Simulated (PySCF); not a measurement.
Unknown compound

Molecular formula: C5H7FO2. Simulated spectra:

¹H NMR (400 MHz, computed): δ 5.89 (m, 2H), 4.53 (m, 2H), 3.95 (t, 1H), 2.99 (m, 2H).

¹³C{¹H} NMR (computed): δ 166.6 (C), 104.2 (CH2), 70.7 (CH2), 70.1 (CH), 32.0 (CH2).

[PySCF 2.14: geometry from GFN2-xTB; PBE0/pcSseg-1 with gauge-including orbitals; relativity neglected; single conformer; averaged over atoms made equivalent by symmetry, fast rotation or ring inversion; gas phase]

δ = σ(ref) − σ, references computed at the same level: TMS for ¹H and ¹³C.

Task: Which of these isomers gave the spectra?
A. C/C=C(/OC)C(=O)F
B. CC(=C=O)O[C@H](C)F
C. C=CO/C(=C/F)OC
D. FCOC1=CCCO1
E. O=C1CCC[C@@H](F)O1
F. CO[C@]1(F)C=COC1

Result: D. 

The formula gives 2 degrees of unsaturation (1 ring in the answer). 5 carbon signals for 5 carbons: no two carbons are equivalent. Carbon types of the structure: 1 × C, 1 × CH, 3 × CH2, which accounts for all hydrogens. δC 166.6: alkene carbon bearing oxygen; an sp2 carbon further deshielded by the attached heteroatom. δC 104.2: sp3 CH2 bonded to F and O; 2 electronegative neighbours deshield it. δC 70.7: sp3 CH2 bonded to O; pulled downfield by the heteroatom. δC 70.1: β carbon of an enol-ether or enamine type C=C; the O or N lone pair pushes π density onto this β carbon and shields it. δH 4.53: hydrogen on an sp3 CH2 bonded to O; its carbon carries O, hence the downfield position.

The others: CO[C@]1(F)C=COC1 would give 5 signals for carbon-bound and other non-exchanging H, not 4; C=CO/C(=C/F)OC would give 5 signals for carbon-bound and other non-exchanging H, not 4; CC(=C=O)O[C@H](C)F would give 3 signals for carbon-bound and other non-exchanging H, not 4; O=C1CCC[C@@H](F)O1 would give 7 signals for carbon-bound and other non-exchanging H, not 4; C/C=C(/OC)C(=O)F would give 3 signals for carbon-bound and other non-exchanging H, not 4.

Splittings by ¹⁹F in the carbon and heteronuclear signals aren't shown, as no couplings were computed. Shifts are as computed. Against solution values, carbons near 30 ppm lie about +3 ppm off and those near 130 ppm about +5 ppm. Of 1211 compounds with measured shifts, 218 miss one by over three times the rms of a fit or turn the order of signals round; such compounds aren't used in these exercises. Multiplicities follow the n + 1 count of equivalent neighbours, as no J values were calculated; m marks all less simple cases, F and P coupling included.

Time and hardware: 6 timed runs behind this (PBE0/pcSseg-1 NMR shielding; inputs of 15 atoms) took 20 to 39 s of wall time each (median 27 s), on one thread of Arm Neoverse N1 or Arm Neoverse V1. The hosts were shared with other jobs, which can slow a run.
